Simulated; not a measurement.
Reaction (ligand exchange at a Zn–C bond): `[CH3][Zn][CH2][InH2]` + `[SiH3]N[SiH3]` → `[CH3][Zn][N]([SiH3])[SiH3]` + `[CH3][InH2]`

Program: an electronic-structure code. Geometries: PBE0-D4/def2-TZVP. ΔE: electronic, gas phase. CBS: MP2 limit from def2 TZ/QZ plus the TZ coupled-cluster correction, frozen cores. This one scheme is used for every species. DFT in def2-TZVPP. def2 core potentials past Kr. For In outer-core shells are correlated without core-valence functions, which leaves a few kJ/mol of doubt a bond. Scalar relativity is left out up to krypton. One conformer a species, not always the lowest.

```json
{"level": "PBE0-D4", "ΔE (kJ/mol)": "-45.7"}
{"level": "CAM-B3LYP-D4", "ΔE (kJ/mol)": "-48.9"}
{"level": "revPBE", "ΔE (kJ/mol)": "-39.8"}
{"level": "CCSD(T)/def2-TZVPP", "ΔE (kJ/mol)": "-49.6"}
```

What does CCSD(T)/CBS give? (An estimate is asked.)

Computed: -47.2 kJ/mol. The listed levels differ from it by 1.5, -1.7, 7.4, -2.4 kJ/mol.

Largest T1 diagnostic among the species: 0.014.

The D4 term adds −5.5 kJ/mol with B3LYP and −3.2 kJ/mol with PBE0; it sums over pairs of atoms, weighted by their polarisabilities, and B3LYP, whose exchange is more repulsive, gets the larger term. From BLYP to BHLYP (50 % exact exchange), in def2-TZVPP and without D4, ΔE moves by −6.6 kJ/mol. Leaving LDA and LC-ωPBE aside and taking each functional with its dispersion term where it has one, the values, not all of them listed here, spread over 9.6 kJ/mol, from BHLYP-D4 to PBE-D4.

CCSD(T)/CBS has its own doubt, a few kJ/mol and more with outer-core shells, so smaller differences from it don't rank the levels.

B3LYP here is the variant with VWN-RPA as its local correlation; programs differ in this.

Wall times of runs on species here (7 to 14 atoms): PBE-D4/def2-TZVPP single point (4 runs), 2.9 to 3.6 s each on 2 to 4 threads, plus one NVIDIA H100 GPU for one of the runs; PBE0-D4/def2-TZVP vibrational analysis (4 runs), 88 s to 3.6 min each on 2 to 4 threads, plus one NVIDIA H100 GPU for one of the runs. They ran on AMD EPYC 7R13 or Arm Neoverse V2 (where recorded). Some hosts and some GPUs were shared with other jobs. The program was a development build.
